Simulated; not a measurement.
`[CH3][Zn][Te]C` + H₂ → `[CH3][Zn][TeH]` + CH₄  (hydrogenolysis of a Te–C bond)

Program: an electronic-structure code. Geometries: PBE0-D4/def2-TZVP. ΔE: electronic, gas phase. CCSD(T)/CBS adds triple-zeta CCSD(T) − MP2 to the extrapolated MP2 energy (def2 sets, frozen cores). This one scheme is used for every species. Elements past krypton have def2 core potentials. For Te outer-core shells are correlated without core-valence functions, which leaves a few kJ/mol of doubt a bond. Scalar relativity is left out up to krypton. One conformer a species, not always the lowest.

`[CH3][Zn][Te]C`:

Cartesian coordinates in Å:
```
C 1.620 -1.852 0.827
Zn 1.047 -0.197 -0.021
Te 0.322 1.920 -1.110
C -1.789 1.679 -0.709
H 1.519 -1.784 1.913
H 1.020 -2.693 0.474
H 2.667 -2.055 0.591
H -2.276 2.554 -1.135
H -2.164 0.781 -1.192
H -1.967 1.647 0.362
```

H₂:

Z-matrix (Å, degrees):
```
H
H 1 0.746
```

`[CH3][Zn][TeH]`:

Cartesian coordinates in Å:
```
C 0.099 -0.275 -1.365
Zn -0.166 -0.197 0.558
Te -0.507 -0.100 3.026
H -0.858 -0.375 -1.881
H 0.587 0.637 -1.716
H 0.728 -1.127 -1.631
H 0.117 1.438 3.009
```

CH₄:

Cartesian coordinates in Å:
```
C 0.000 0.000 0.000
H 0.804 -0.649 -0.344
H -0.804 0.003 -0.736
H 0.380 1.013 0.127
H -0.381 -0.367 0.953
```

```csv
species,MP2/def2-QZVPP energy (Eh)
`[CH3][Zn][Te]C`,-2125.69128
H₂,-1.16658
`[CH3][Zn][TeH]`,-2086.45658
CH₄,-40.42633
```

Problem. Work out ΔE.

Solution. ΔE = (-2086.45658) + (-40.42633) − (-2125.69128) − (-1.16658) = -0.02505 Eh = -65.8 kJ/mol. CCSD(T)/CBS gives -71.0 kJ/mol.

Largest T1 diagnostic among the species: 0.013.

The D4 term adds +8.6 kJ/mol with B3LYP and +4.6 kJ/mol with PBE0; it sums over pairs of atoms, weighted by their polarisabilities, and B3LYP, whose exchange is more repulsive, gets the larger term. From BLYP to BHLYP (50 % exact exchange), in def2-TZVPP and without D4, ΔE moves by −10.5 kJ/mol. In def2-TZVPP, CCSD(T) changes the Hartree–Fock value by +23.5 kJ/mol (the triples alone add +5.6 kJ/mol) and MP2 by +30.8 kJ/mol.

B3LYP here is the variant with VWN-RPA as its local correlation; programs differ in this.

Wall times of runs on species here (2 to 10 atoms): CCSD(T)/def2-TZVPP single point (2 runs), 0.1 to 0.55 s each on 2 threads; PBE0-D4/def2-TZVPP single point (4 runs), 0.05 to 2.7 s each on 2 to 4 threads; CCSD(T)/def2-QZVPP single point (2 runs), 0.15 to 4.8 s each on 2 threads; PBE0-D4/def2-TZVP relaxation (4 runs), 0.15 to 88 s each on 2 to 4 threads; PBE0-D4/def2-TZVP vibrational analysis (4 runs), 0.15 s to 2.1 min each on 2 to 4 threads. They ran on Arm Neoverse V2 or Intel Xeon Platinum 8488C (where recorded). Some hosts were shared, and the program was a development build.
